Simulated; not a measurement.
Input:
A basis named .json is the Basis Set Exchange file of that set.

Input:
```yaml
crystal:
  periodic: [false, false, false]
  atoms:
    - {symbol: In, position_ang: [0.00000000, 0.00000000, 0.00000000]}
    - {symbol: F, position_ang: [-0.00000000, -0.00000000, -1.85519970]}
    - {symbol: F, position_ang: [0.00000000, 0.00000000, 1.85519970]}
basis:
  gaussian:
    orbitals: def2-QZVPPD.json
hamiltonian:
  xc: hf
total_charge: 1
magnetization: {spin_polarized: true, initial_magnetization: 2}
```

### Question
Which total energy does the run end on?

### Answer
-387.75632 Eh (HF/def2-QZVPPD). The basis has 220 functions.

This state (charge 1, triplet) is run at the relaxed geometry of the species with charge 1 and multiplicity 1, and is a spin state other than that species' own.
